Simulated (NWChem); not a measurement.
```csv
,SMILES,formula,geometry optimised at
A,C[Te]O,CH4OTe,PBE0/def2-SVP
B,[CH3][Be][OH],CH4BeO,PBE0/def2-SVP
C,CB(O)Br,CH4BBrO,PBE0/def2-SVP
D,CB(O)I,CH4BIO,PBE0/def2-SVP
```

**Question.** Rank by vertical ionisation energy (ΔSCF), lowest first, as NWChem gives it at PBE/def2-SVP; def2 core potentials past Kr. Flexible species stand in one conformer each, which need not be the lowest.

**Answer.** A (8.04 eV), D (9.64 eV), C (10.42 eV), B (10.74 eV)
